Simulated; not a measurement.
No III, configuration [Rn] 5f14.

Method: scalar-relativistic Kohn-Sham, r2SCAN, spin-polarised, spherical densities, finite nucleus; meta-GGA in the generalised Kohn-Sham scheme; Fermi nuclear charge, rms radius 5.9 fm (estimated from 0.836 A^(1/3) + 0.57 fm); computed with a radial shooting solver on a logarithmic mesh with Libxc functionals.

Energy parts (hartree):
total: -36545.3890
kinetic: 45165.7519
electron-nucleus: -94496.6382
Hartree: 13356.8486
exchange-correlation: -571.3513

Orbitals (lengths in bohr, moments of r in powers of bohr; r(90%) holds 90 % of the orbital's charge):
orbital,occ.,eigenvalue (hartree),<r^4>,r(90%)
1s,2,-5516.451,1.106e-07,0.0218
2s,2,-1076.676,0.00001432,0.0765
2p,6,-857.0575,0.00001474,0.0770
3s,2,-281.4059,0.0005031,0.186
3p,6,-221.6733,0.0006589,0.199
3d,10,-177.8392,0.0005190,0.188
4s,2,-76.43045,0.009654,0.386
4p,6,-56.96130,0.01424,0.426
4d,10,-40.16966,0.01749,0.450
4f,14,-23.43450,0.01742,0.451
5s,2,-18.09099,0.1564,0.771
5p,6,-11.85557,0.2683,0.883
5d,10,-6.04445,0.5127,1.04
5f,14,-0.77020,4.043,1.68
6s,2,-2.94701,3.904,1.73
6p,6,-1.52644,11.00,2.24

The highest occupied level is 5f at -20.958 eV. The electron density at the nucleus is 1.636e+07 e/bohr^3 (large components only). For comparison, the ionisation energy in NIST's Atomic Spectra Database is 25.8 eV (semi-empirical). In exact Kohn-Sham theory the highest level is minus the ionisation energy, but local and semilocal functionals leave it too shallow, through self-interaction and a potential that decays too fast; potentials with the right tail come closer.

Beside tabulated values, note that scalar-relativistic runs lack spin-orbit coupling.

The run behind this took 0.34 s (wall time) on one thread (processor not recorded).
